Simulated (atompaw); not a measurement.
## Building the PAW (atompaw) potential for Tl (Z = 81) (PBE, scalar-relativistic).

atompaw 4.2.0.5 input, output lines left out:

```
Tl 81
GGA-PBE scalarrelativistic loggrid 2001 logderivrange -4 5 226
6 6 5 4 0 0
6 0 1
6 1 0
0 0 0
c
c
c
c
c
v
c
c
c
c
v
c
c
c
c
2
2.85 2.40 2.15 2.25
y
-0.7
n
y
3.55
n
y
-0.1
y
1.7
n
custom polynom2 7 10 vanderbiltortho sinc
3 0 vpsmatchnc
2.85
1.75
2.75
2.75
2.85
2.85
```

All-electron outer shells of the reference configuration (PBE, scalar-relativistic, ld1.x):

| shell | level (eV) | outermost node (bohr) | outermost maximum (bohr) |
| --- | --- | --- | --- |
| 6s | -25.37 | 1.04 | 2.00 |
| 6p | -16.03 | 1.22 | 2.54 |

Q: Does this generation succeed?

A: No. atompaw 4.2.0.5 stopped with "atompaw: The overlap operator has at least one negative eigenvalue!": the overlap operator built from these waves and projectors is not positive definite.

The atompaw run behind this lasted 19 s of wall time on one thread (processor not recorded).
